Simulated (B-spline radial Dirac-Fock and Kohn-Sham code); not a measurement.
The free berkelium atom: differential elastic cross section for positrons at 7.08 keV

The computed values come from a radial B-spline solver: relativistic (Dirac) partial waves in the static field of the Dirac-Fock atom, without polarisation or absorption potentials.

```csv
θ (°),dσ/dΩ (a₀²/sr)
0,554
1,404
2,207
3,108
5,36.4
7,14.6
10,5.12
15,1.57
20,0.685
25,0.354
30,0.203
40,0.0841
50,0.0429
60,0.0251
70,0.0162
80,0.0112
90,0.00819
100,0.00628
110,0.00501
120,0.00415
130,0.00355
140,0.00313
150,0.00284
160,0.00266
170,0.00255
180,0.00252
```

The total elastic cross section is 4.77 a₀², the first transport cross section 0.152 a₀² and the second, weighted with (3/2) sin²θ, 0.315 a₀². The mean deflection is ⟨1 − cos θ⟩ = 0.0320, and 0.60 % of the collisions scatter beyond 90°.
